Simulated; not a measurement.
Results of a calculation; reference values are marked as such.
Question: Valence configurations of Po. Level of theory: scalar-relativistic Kohn-Sham, PBEsol, spin-polarised, spherical densities, finite nucleus; open shells are filled with parallel spins first (spin-orbit coupling, left out, can overturn this in heavy ions); Fermi nuclear charge, rms radius 5.5628 fm (a radial shooting solver on a logarithmic mesh with Libxc functionals). Order these by energy: [Xe] 4f14 5d9.5 6s0.5 6p6; [Xe] 4f14 5d10 6s1 6p5; [Hg] 6p4; [Xe] 4f14 5d8.5 6s1.5 6p6; [Xe] 4f14 5d8 6s2 6p6; [Xe] 4f13 5d9 6s2 6p6; [Xe] 4f14 5d9.5 6s1.5 6p5; [Xe] 4f14 5d9 6s2 6p5; [Xe] 4f12 5d10 6s2 6p6; [Xe] 4f13 5d10 6s2 6p5.

Answer: From the lowest, in eV above it: [Hg] 6p4 0.000; [Xe] 4f14 5d10 6s1 6p5 11.463; [Xe] 4f14 5d9.5 6s1.5 6p5 20.298; [Xe] 4f14 5d9 6s2 6p5 29.508; [Xe] 4f14 5d9.5 6s0.5 6p6 32.677; [Xe] 4f14 5d8.5 6s1.5 6p6 51.630; [Xe] 4f14 5d8 6s2 6p6 61.899; [Xe] 4f13 5d10 6s2 6p5 177.44; [Xe] 4f13 5d9 6s2 6p6 212.08; [Xe] 4f12 5d10 6s2 6p6 373.91. NIST lists [Hg] 6p4 as the ground configuration; this level of theory agrees among the configurations tried. The energies are those of spherical high-spin densities, not of single terms.

Time and hardware: 10 timed runs behind this took 0.26 to 0.3 s of wall time each (median 0.29 s), on one thread (processor not recorded).
